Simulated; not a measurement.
Reactions of CH₆GeOS (`C[S][GeH2][OH]`).

Program: an electronic-structure code. Geometries: PBE0-D4/def2-TZVP. ΔE: electronic, gas phase. CBS: MP2 limit from def2 TZ/QZ plus the TZ coupled-cluster correction, frozen cores. This one scheme is used for every species, atoms too. Open shells (•) are unrestricted, without spin–orbit coupling. Spin–orbit coupling would lower the free atoms: a little for C, O, S; clearly for Ge. Elements past krypton have def2 core potentials. For Ge, Te outer-core shells are correlated without core-valence functions, so the limit isn't a true one: a few kJ/mol of doubt a bond, and 10 to 20 or more in all where bonds break to atoms. Scalar relativity is left out up to krypton. One conformer a species, not always the lowest.

| reaction | MP2/CBS(def2) (kcal/mol) |
| --- | --- |
| `C[S][GeH2][OH]` → `[OH][GeH]` + CH₃SH | 40.1 |
| `C[S][GeH2][OH]` → `[CH3]`• + `[OH][GeH2][S]`• | 83.2 |
| `C[S][GeH2][OH]` + CH₄ → `C[S][GeH2][CH3]` + H₂O | 9.1 |
| `C[S][GeH2][OH]` + `O[SiH](O)O` → `[OH][GeH2][O][SiH](O)O` + CH₃SH | -2.2 |
| `C[S][GeH2][OH]` + SiH₄ → `C[S][GeH2][SiH3]` + H₂O | 2.2 |
| `C[S][GeH2][OH]` → `[CH2]` (triplet) + `[OH][GeH2][SH]` | 103.5 |
| `C[S][GeH2][OH]` + `O[SiH2][TeH]` → `C[Te][SiH2]O` + `[OH][GeH2][SH]` | -5.3 |
| `C[S][GeH2][OH]` → H₂ + `C[S][Ge][OH]` | 12.8 |
| `C[S][GeH2][OH]` → C• + Ge• + 6 H• + O• + S• | 803.6 |
| `C[S][GeH2][OH]` + H₂ → `C[S][GeH3]` + H₂O | 3.2 |

Give the CCSD(T)/CBS values in the same order. (An estimate is asked.)

The program gave: 36.4, 77.8, 9.3, -3.2, 1.7, 100.0, -4.7, 12.3, 795.6, 1.8 kcal/mol.

Largest T1 diagnostic: 0.016, for `[OH][GeH]`.

Wall-clock times of runs on species here (2 to 12 atoms): PBE0-D4/def2-TZVP vibrational analysis (14 runs), 0.15 to 90 s each on 2 to 4 threads; PBE0-D4/def2-TZVP relaxation (19 runs), 0.15 s to 5.6 min each on 2 to 4 threads, plus one NVIDIA H100 GPU for 2 of the runs. They ran on various AMD EPYC, Arm Neoverse and Intel Xeon processors (where recorded). Some hosts and some GPUs were shared, so the times are rough. The program was a development build.
